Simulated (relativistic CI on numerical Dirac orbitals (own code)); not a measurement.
**One change at a time: Rf64+**

Base calculation: Dirac-Coulomb-Breit CI, KLI orbitals optimised for each configuration, a model potential for QED, unscaled Slater integrals.

Configuration list (outside the closed core [Ar] 3d10): 4s2 4p6 4d4, 4s2 4p6 4d3 4f, 4s2 4p5 4d5, 4s 4p6 4d5, 4s 4p6 4d4 4f, 4s2 4p6 4d2 4f 5s, 4s2 4p6 4d3 5s, 4s2 4p6 4d3 5p, 4s2 4p6 4d3 5d, 4s2 4p6 4d2 5s 5p, 4s2 4p6 4d3 5g, 4p6 4d6, 4p5 4d7, 4s2 4p6 4d2 5s2, 4s2 4p6 4d 4f 5s2, 4s 4p6 4d2 4f 5s2, 4s2 4p6 4d 5s2 5p. Double excitations out of closed p, d and f shells are left out; levels of such configurations are missing from the list, as are those of other unlisted configurations, and high levels can miss mixing partners.

Variants: (1) one mean potential for all configurations. Shifts of the energy above 4s2 4p6 4d4 3P_0, in cm⁻¹, for the lowest level and the first level of each name with at least 55 % of one term (blank where a level changes its place among those of its configuration and J or its character, or is not in the variant):

| Level | Base | Δ(1) |
| --- | --- | --- |
| 4s2 4p6 4d4 3P_0 | 0 | 0 |
| 4s2 4p6 4d4 5D_0 | 1704780 | +36 |
| 4s2 4p6 4d4 3H_5 | 1753088 | +35 |
| 4s2 4p6 4d4 1I_6 | 1771652 | +35 |
| 4s2 4p6 4d4 3F_4 | 1905208 | +32 |
| 4s2 4p6 4d4 1S_0 | 2074488 | +32 |
| 4s2 4p6 4d4 3G_5 | 2643782 | +53 |
| 4s2 4p6 4d4 3H_6 | 2647834 | +53 |
| 4s2 4p6 4d4 3P_1 | 2772774 | +50 |

At this charge energies of transitions that change n are usually good to better than 1 %, and those within a shell (Δn = 0) to a few per cent.

Ionisation energy from the two ground configurations alone: base 4488.71 eV. The NIST ASD value (theoretical) is 4489 eV.

LS names give the leading component of a level, which can be under half, so a name can repeat, a term be missing and a line seem to break the LS rules.

Cost: of two timed runs behind this, the shorter needed 2.2 s of wall time and the longer 2.8 s, on one thread of Arm Neoverse N1. The hosts were shared with other jobs.
